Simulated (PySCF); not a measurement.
Compound: BCl2(NCO), CBCl₂NO.
InChI=1S/CBCl2NO/c3-2(4)5-1-6

Theory: TDDFT wB97X-D/def2-SVPD, vertical, gas phase, core orbitals frozen in the response in PySCF. Isolated species at its PBE0-D3(BJ)/def2-SVP geometry, gas phase.

Computed states:

| state | E (eV) | f |
| --- | --- | --- |
| S1 | 5.57 | 0.0000 |
| S2 | 6.36 | 0.0000 |
| S3 | 6.70 | 0.178 |
| S4 | 6.92 | 0.0006 |
| S5 | 7.11 | 0.138 |
| S6 | 8.08 | 0.0000 |
| S7 | 8.14 | 0.0013 |
| S8 | 8.47 | 0.186 |
| S9 | 8.64 | 0.0056 |
| S10 | 8.75 | 0.061 |

Broadening: Gaussians 0.25 eV wide at half height, area fixed by f = 4.319×10⁻⁹ ∫ε dν̃. The width is an assumption, not a result. The curve ends short of the highest state used, and states not computed would add to its high-energy end.

Question: Give the broadened spectrum and its maxima.

Answer: 
```tsv
λ (nm)	ε (L mol⁻¹ cm⁻¹)
152.1	337
153.7	121
155.3	46
156.9	11
158.4	2
160.0	0
161.6	0
163.2	0
164.7	6
166.3	69
167.9	497
169.5	2217
171.0	6001
172.6	11514
174.2	14794
175.8	13068
177.3	8725
178.9	5488
180.5	6485
182.1	11466
183.6	16857
185.2	19203
186.8	16312
188.4	10461
189.9	5409
191.5	2092
193.1	636
194.7	153
196.2	33
197.8	5
199.4	1
201.0	0
202.6	0
204.1	0
205.7	0
207.3	0
208.9	0
210.4	0
212.0	0
213.6	0
215.2	0
216.7	0
218.3	0
219.9	0
221.5	0
223.0	0
224.6	0
226.2	0
227.8	0
229.3	0
230.9	0
232.5	0
234.1	0
235.6	0
237.2	0
238.8	0
```

Maxima: 185 nm (6.70 eV), ε about 19000, made up of S3 (100%); 174 nm (7.11 eV), ε about 15000, made up of S5 (100%) (ε in L mol⁻¹ cm⁻¹; maxima over ε = 5, shares over 10%). At its high-energy end, 8.15 eV, the curve is still rising (ε about 330, from S7 and S8).

Question: What would ε be at 6.70 eV, the highest of these maxima, with half the width (0.125 eV)?

Answer: About 38400 L mol⁻¹ cm⁻¹ against 19200, a factor of about 2.00; a lone state at its own centre would give exactly 2.

Question: On this curve, what absorbance would a 10⁻⁴ mol/L sample give at 193 nm over a 1 cm path?

Answer: 193 nm is 6.424 eV, where ε is about 690 L mol⁻¹ cm⁻¹, so A = ε c l ≈ 0.069 (Beer–Lambert, with the gas-phase spectrum and the assumed width).

Question: Coming from long wavelengths, where does ε first pass 100 L mol⁻¹ cm⁻¹?

Answer: At about 195 nm (6.35 eV), 0.79 eV above S1.

Cost: the TDDFT wB97X-D/def2-SVPD run behind this (6 atoms in its input) took 11 s (wall time) on one thread (processor not recorded).
